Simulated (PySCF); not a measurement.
Atoms are numbered as in `[OH:1][CH2:2][c:3]1[cH:4][cH:5][cH:6][o:7]1`. Hydrogens are named by the atom that carries them.

GIAO PBE0/pcSseg-1 shifts (PySCF 2.14, gas phase, non-relativistic, equivalent atoms averaged), each against references optimised in the same way as the molecule (H2O, TMS).

On the GFN2-xTB geometry: O7 298.0, O1 42.0, C3 161.4, C6 146.9, C5 117.5, C4 114.7, C2 63.3, H(C6) 7.51, H(C5) 6.62, H(C4) 6.53, H(C2) 4.91, H(O1) 0.80 ppm.

Q: What changes on the PBE0-D3(BJ)/def2-SVP geometry?

A: 
| atoms | δ (ppm) | change |
| --- | --- | --- |
| O7 | 301.5 | +3.5 |
| O1 | 38.5 | -3.5 |
| C3 | 159.3 | -2.1 |
| C6 | 146.1 | -0.8 |
| C5 | 116.3 | -1.2 |
| C4 | 112.5 | -2.2 |
| C2 | 59.9 | -3.4 |
| H(C6) | 7.37 | -0.14 |
| H(C5) | 6.48 | -0.14 |
| H(C4) | 6.36 | -0.17 |
| H(C2) | 4.53 | -0.38 |
| H(O1) | 0.43 | -0.37 |

Bonds between heavy atoms that differ most (equivalent bonds averaged): C4–C5 1.417 → 1.431 Å, C2–C3 1.496 → 1.487 Å, O1–C2 1.410 → 1.404 Å, C6–O7 1.344 → 1.350 Å, C5–C6 1.358 → 1.362 Å. Mean change of bonds to hydrogen: O–H -0.001 Å, C–H +0.013 Å.

Cost: of two timed runs behind this (PBE0/pcSseg-1 NMR shielding; inputs of 13 atoms), the shorter took 10 s of wall time and the longer 14 s, on one thread (processor not recorded).
